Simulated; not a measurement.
Results of a calculation; reference values are marked as such.
All-electron atom: P3+ in [He] 2s1.5 2p6 3s2 4s0.5 (fractional occupations, a model configuration).

Code: a radial shooting solver on a logarithmic mesh with Libxc functionals. Model: scalar-relativistic Kohn-Sham, revPBE, spin-polarised, spherical densities, finite nucleus; open shells are filled with parallel spins first; Fermi nuclear charge, rms radius 3.1889 fm.

Energy parts (hartree):
| part | energy |
|---|---|
| total | -336.16881 |
| kinetic | 337.31239 |
| electron-nucleus | -780.96100 |
| Hartree | 128.99505 |
| exchange-correlation | -21.51525 |

Orbitals (lengths in bohr, moments of r in powers of bohr; r(max) is where P^2 peaks):
orbital,occ.,eigenvalue (hartree),r(max)
1s up,1,-78.80321,0.06759
1s down,1,-78.76855,0.06761
2s up,1,-8.36309,0.4157
2s down,0.5,-8.29411,0.4159
2p up,3,-6.55921,0.3506
2p down,3,-6.49749,0.3503
3s up,1,-1.85440,1.418
3s down,1,-1.84230,1.424
4s up,0.5,-0.73473,3.464

The highest occupied level is 4s up at -19.993 eV. The spin density at the nucleus is 44.09 e/bohr^3 (1s 0.61, 2s 42.11, 3s 0.05, 4s 1.33).

Timing: the run behind this took 0.12 s of wall time on one thread of Arm Neoverse V2. The host was shared, so the time is rough.
